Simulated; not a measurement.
Isomers of C3H3FOSe, relaxed with PBE0-D4/def2-TZVP; electronic energies, one conformer each and not always the lowest. Functionals use def2-TZVPP; CBS adds triple-zeta CCSD(T) − MP2 to the MP2 limit of def2-TZVPP and def2-QZVPP.

Outer-core shells of Se are correlated without core-valence functions. Scalar relativity is left out up to krypton. Spin–orbit coupling is left out.

Order them by energy at frozen-core CCSD(T)/CBS, lowest first. (An estimate is asked.)
A. `CC1(F)OC1=[Se]`
B. `F/C([SeH])=C1/CO1`
C. `FC1OCC1=[Se]`

A (0.0 kcal/mol), C (5.8 kcal/mol), B (27.0 kcal/mol).

How do ωB97M-V, B2PLYP, HF/CBS(def2), PBE-D4 place them (kcal/mol, against `CC1(F)OC1=[Se]`)? (Estimate.)

The calculation gave: 
| isomer | ωB97M-V | B2PLYP | HF/CBS(def2) | PBE-D4 |
| --- | --- | --- | --- | --- |
| `F/C([SeH])=C1/CO1` | 25.2 | 27.5 | 23.7 | 25.7 |
| `FC1OCC1=[Se]` | 7.2 | 8.4 | 3.2 | 10.6 |

Wall times of runs on species here: CCSD(T)/def2-TZVPP single point (3 runs), 3.8 to 6.4 min each. They ran on 4 threads of various AMD EPYC and Arm Neoverse processors. Shared hosts; development build.
